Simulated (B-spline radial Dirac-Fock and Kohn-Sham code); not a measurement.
**Elastic and transport cross sections of hassium for electrons**

Model: relativistic (Dirac) partial waves in the static field of the Dirac-Fock atom with Furness-McCarthy exchange, without polarisation or absorption potentials. Program: a B-spline atomic structure program. σ_tr1 and σ_tr2 weight the cross section with 1 − P₁ and 1 − P₂ of cos θ; "backward" is the share scattered beyond 90°.

```csv
energy (eV),σ (a₀²),σ_tr1 (a₀²),σ_tr2 (a₀²),σ/σ_tr1,backward (%)
1000,11.6,2.82,3.14,4.12,12
1010,11.6,2.80,3.11,4.13,11
1080,11.3,2.68,2.92,4.20,11
1140,11.0,2.59,2.77,4.27,11
1230,10.7,2.45,2.57,4.37,10
1500,9.85,2.09,2.11,4.70,8.9
1570,9.65,2.01,2.02,4.80,8.7
2000,8.67,1.61,1.61,5.38,7.6
2180,8.33,1.48,1.48,5.64,7.3
3000,7.21,1.05,1.11,6.84,6.2
3030,7.17,1.04,1.10,6.88,6.1
4380,6.04,0.679,0.783,8.90,4.6
4690,?,?,?,?,?
4850,5.75,0.599,0.711,9.60,4.1
5000,5.67,0.577,0.691,9.82,4.0
```

Q: Fill in the row for 4.69 keV.

A: σ = 5.85 a₀², σ_tr1 = 0.625 a₀², σ_tr2 = 0.734 a₀², σ/σ_tr1 = 9.36, backward 4.3 %. The ratio σ/σ_tr1 is roughly the number of elastic collisions that randomise the direction.

Values without a named source are computed, but for edge energies of neutral atoms, which are taken from tables.
